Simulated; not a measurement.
Q: All-electron calculation, scalar-relativistic Kohn-Sham, PBE, spin-polarised, spherical densities, finite nucleus; open shells are filled with parallel spins first (spin-orbit coupling, left out, can overturn this in heavy ions); Fermi nuclear charge, rms radius of each element as measured or else 0.836 A^(1/3) + 0.57 fm. Program: a radial shooting solver on a logarithmic mesh with Libxc functionals. Response by self-consistent Sternheimer equations with the Hartree and adiabatic LDA kernel, the relativistic mass of each level held fixed and spin-orbit coupling left out. For heavy and open-shell atoms this level of theory can miss by tens of per cent. Rank Al2+, Cf+, Th2+, Co2+, Mn, Ra, Fr3+, I+, Np (NIST ground configurations) by static dipole polarisability, largest first.

A: Ra 231.7, Np 146.9, Mn 68.99, Cf+ 52.20, Th2+ 36.86, I+ 20.49, Al2+ 12.66, Fr3+ 10.91, Co2+ 3.875 bohr^3.

Cost: 9 timed runs behind this needed 0.3 to 2.8 s of wall time each (median 1.6 s), on one thread (processor not recorded).
